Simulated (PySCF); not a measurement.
The aim was a calculation of C5H11Te (SMILES C[CH][Te]C(C)C), doublet, geometry from GFN2-xTB (all electrons, no relativity) with CASSCF(3,5)/STO-3G (PySCF).

The PySCF input:
```python
from pyscf import gto, scf, mcscf
import numpy

mol = gto.M(
    atom='''
C     2.40055625   -0.93735142    0.96765967
C     1.78552164   -0.64797817   -0.35711386
Te    0.10207250    0.53387914   -0.62517292
C    -1.04868510   -0.30619666    1.04410874
C    -1.27511004   -1.78832707    0.82870597
C    -2.35660244    0.45007653    1.16522204
H     1.65471601   -0.99335922    1.75683113
H     3.13545585   -0.17478841    1.24808694
H     2.93138746   -1.89013869    0.92821108
H     2.47524551   -0.60107964   -1.18742393
H    -0.45995057   -0.15009925    1.94846363
H    -1.79190943   -2.21989405    1.68662512
H    -1.88600349   -1.95593613   -0.05641243
H    -0.32992368   -2.31063125    0.69784932
H    -2.93518714    0.06839047    2.00651424
H    -2.18176596    1.51236404    1.32596974
H    -2.95391621    0.33211791    0.26278191
''',
    basis='sto-3g',
    spin=1,
    verbose=4,
)

mf = scf.ROHF(mol)
mf.kernel()
mc = mcscf.CASSCF(mf, 5, 3)
mc.fix_spin_(ss=0.75)
mc.max_cycle_macro = 1
mc.kernel()
occ = numpy.linalg.eigvalsh(mc.fcisolver.make_rdm1(mc.ci, mc.ncas, mc.nelecas))[::-1]
ss = mc.fcisolver.spin_square(mc.ci, mc.ncas, mc.nelecas)[0]
print('natural occupations', occ.round(4), ' <S^2>', round(ss, 4))
```

Output, abridged:

```
CAS (2e+1e, 5o), ncore = 45, nvir = 13
max_cycle_macro = 1
max_cycle_micro = 4
conv_tol = 1e-07
conv_tol_grad = None
orbital rotation max_stepsize = 0.02
orbital rotation threshold for CI restart = 0.01
augmented hessian ah_max_cycle = 30
augmented hessian ah_conv_tol = 1e-12
augmented hessian ah_linear dependence = 1e-14
augmented hessian ah_level shift = 1e-08
augmented hessian ah_start_tol = 2.5
augmented hessian ah_start_cycle = 3
augmented hessian ah_grad_trust_region = 3
kf_trust_region = 3
kf_interval = 4
ci_response_space = 4
ci_grad_trust_region = 3
with_dep4 0
natorb = False
canonicalization = True
sorting_mo_energy = False
ao2mo_level = 2
internal_rotation = False
******** <class 'pyscf.fci.addons.SpinPenaltyFCISolver'> ********
max. cycles = 50
conv_tol = 1e-08
davidson only = True
linear dependence = 1e-12
level shift = 0.001
max iter space = 12
nroots = 1
pspace_size = 400
spin = None
CASCI E = -6740.53305121903  S^2 = 0.7500000
Set conv_tol_grad to 0.000316228
macro iter   1 ( 21 JK    4 micro), CASSCF E = -6740.53408605039  dE = -1.03483136e-03  S^2 = 0.7500000
               |grad[o]|=0.00294  |grad[c]|=0.00849  |ddm|=0.00647  |maxRot[o]|=0.146
1-step CASSCF not converged,   1 macro ( 21 JK   4 micro) steps
CASSCF canonicalization
Density matrix diagonal elements [1.99251149e+00 9.99896943e-01 3.91331464e-03 3.67634381e-03
 1.91251088e-06]
CASSCF energy = -6740.53408605039
CASCI E = -6740.53408605039  E(CI) = -1.67577603964583  S^2 = 0.7500000
natural occupations [1.9927e+00 1.0000e+00 5.8000e-03 1.5000e-03 0.0000e+00]  <S^2> 0.75
```

### Question
Why isn't this the intended calculation, and what should change?

### Answer
max_cycle_macro is too small. The run doesn't converge: `1-step CASSCF not converged,   1 macro ( 21 JK   4 micro) steps`. Mend: leave the default.
```diff
 mc.fix_spin_(ss=0.75)
-mc.max_cycle_macro = 1
 mc.kernel()
```
The mended run converges to -6740.54957 Eh.
